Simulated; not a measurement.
Ionisation ladder of palladium, from Pd I to Pd XXII. Each ion is in the ground configuration listed by NIST, and IE = E(next ion) - E(this ion). Method: scalar-relativistic Kohn-Sham, PBEsol, spin-polarised, spherical densities, finite nucleus; open shells are filled with parallel spins first (spin-orbit coupling, left out, can overturn this in heavy ions); Fermi nuclear charge, rms radius 4.5318 fm; computed with a radial shooting solver on a logarithmic mesh with Libxc functionals.

| species | configuration | E (hartree) | IE, Delta-SCF (eV) | -e(HOMO) (eV) | HOMO | <r> HOMO (bohr) | IE, NIST (eV) | kind | error (eV) |
|---|---|---|---|---|---|---|---|---|---|
| Pd I | [Kr] 4d10 | -5043.33531 | 8.957 | 4.051 | 4d | 1.59 | 8.337 | exp. | +0.621 |
| Pd II | [Kr] 4d9 | -5043.00613 | 20.262 | 14.276 | 4d down | 1.47 | 19.4 | semi-emp. | +0.832 |
| Pd III | [Kr] 4d8 | -5042.26151 | 33.292 | 26.533 | 4d down | 1.38 | 32.930 | semi-emp. | +0.362 |
| Pd IV | [Kr] 4d7 | -5041.03807 | 47.640 | 40.275 | 4d down | 1.31 | 46 | theory | +1.640 |
| Pd V | [Kr] 4d6 | -5039.28733 | 63.047 | 55.192 | 4d down | 1.25 | 61 | theory | +2.047 |
| Pd VI | [Kr] 4d5 | -5036.97038 | 84.595 | 75.884 | 4d up | 1.20 | 84 | theory | +0.495 |
| Pd VII | [Kr] 4d4 | -5033.86157 | 102.61 | 93.477 | 4d up | 1.16 | 101 | theory | +1.6 |
| Pd VIII | [Kr] 4d3 | -5030.09077 | 121.42 | 111.90 | 4d up | 1.12 | 120 | theory | +1.4 |
| Pd IX | [Kr] 4d2 | -5025.62878 | 140.94 | 131.09 | 4d up | 1.09 | 141 | theory | -0.1 |
| Pd X | [Kr] 4d1 | -5020.44923 | 161.11 | 150.95 | 4d up | 1.06 | 160 | theory | +1.2 |
| Pd XI | [Kr] | -5014.52868 | 240.12 | 228.74 | 4p | 0.935 | 238.6 | semi-emp. | +1.5 |
| Pd XII | [Ar] 3d10 4s2 4p5 | -5005.70452 | 263.12 | 251.67 | 4p down | 0.920 | 260 | theory | +3.1 |
| Pd XIII | [Ar] 3d10 4s2 4p4 | -4996.03503 | 286.09 | 274.72 | 4p down | 0.907 | 286 | theory | +0.1 |
| Pd XIV | [Ar] 3d10 4s2 4p3 | -4985.52157 | 316.64 | 304.43 | 4p up | 0.892 | 311 | theory | +5.6 |
| Pd XV | [Ar] 3d10 4s2 4p2 | -4973.88544 | 341.27 | 329.03 | 4p up | 0.879 | 342 | theory | -0.7 |
| Pd XVI | [Ar] 3d10 4s2 4p1 | -4961.34403 | 365.76 | 353.67 | 4p up | 0.867 | 369.1 | semi-emp. | -3.3 |
| Pd XVII | [Ar] 3d10 4s2 | -4947.90248 | 431.08 | 418.84 | 4s | 0.824 | 427 | theory | +4.1 |
| Pd XVIII | [Ar] 3d10 4s1 | -4932.06060 | 459.98 | 447.55 | 4s up | 0.814 | 457.5 | semi-emp. | +2.5 |
| Pd XIX | [Ar] 3d10 | -4915.15651 | 812.39 | 782.48 | 3d | 0.347 | 810 | theory | +2.4 |
| Pd XX | [Ar] 3d9 | -4885.30175 | 873.55 | 842.96 | 3d down | 0.342 | 869 | theory | +4.5 |
| Pd XXI | [Ar] 3d8 | -4853.19943 | 936.04 | 904.82 | 3d down | 0.336 | 933 | theory | +3.0 |
| Pd XXII | [Ar] 3d7 | -4818.80058 | 999.77 | 967.96 | 3d down | 0.331 | 1000 | theory | -0.2 |

Reference values: NIST Atomic Spectra Database (exp. = measured, semi-emp. = semi-empirical, theory = theoretical value adopted there). Errors are taken from the NIST values before rounding. The ionisation energy per charge of the ion left behind rises most, in proportion, at Pd XIX ([Ar] 3d10), from 25.555 to 42.757 eV. Against the entries that are not theoretical the mean signed error is +2.2 % and the largest +7.4 %. Open shells are spherical and high-spin; term and fine-structure splittings are not resolved.

Run times: 23 timed runs behind this took 0.13 to 3.5 s of wall time each (median 0.17 s), on one thread (processor not recorded).
